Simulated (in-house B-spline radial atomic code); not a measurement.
The numbers below are computed, except where a source is named.
## C6 from the polarisability at imaginary frequency: Cn

BLYP linear response of the closed shell [Rn] 5f14 6d10 7s2, from a B-spline radial code for spherical atoms; scalar-relativistic (spin-free one-electron X2C), finite nucleus, no spin-orbit coupling; shells from n = 5 respond.

The dispersion coefficient of two like species is C6 = (3/π) ∫ α(iu)² du from 0 to ∞.

```csv
u (hartree),α(iu) (bohr³)
0,29.12
0.03,28.96
0.07,28.32
0.12,26.95
0.2,24.06
0.3,20.36
0.45,15.86
0.7,11.06
1,7.787
1.5,4.922
2.5,2.558
5,0.9684
```

**Question.** Fit one oscillator, α(iu) = α(0)/(1 + u²/ω²), through u = 1 and estimate C6.

**Answer.** From α(0)/α(iu) − 1 = 29.12/7.787 − 1 = 2.7396, ω = u/√2.7396 = 0.6042 hartree (16.4 eV). London's formula gives C6 = (3/4) α(0)² ω = 0.75 × 29.12² × 0.6042 = 384.2 hartree·bohr⁶, and the oscillator holds f = α(0) ω² = 10.63 electrons, of a sum of oscillator strengths of 57.6.

**Question.** How does that compare with the full integral?

**Answer.** The program's quadrature over all excitations gives C6 = 342.3, so the single oscillator is off by +12.3 %. At the last point the fit gives α = 0.419 against 0.968: higher excitations, and deeper shells where there are any, keep the true curve higher at large u.

Cost: the calculation behind this took 7.1 s on one thread of Arm Neoverse N1. The host was shared with other jobs.
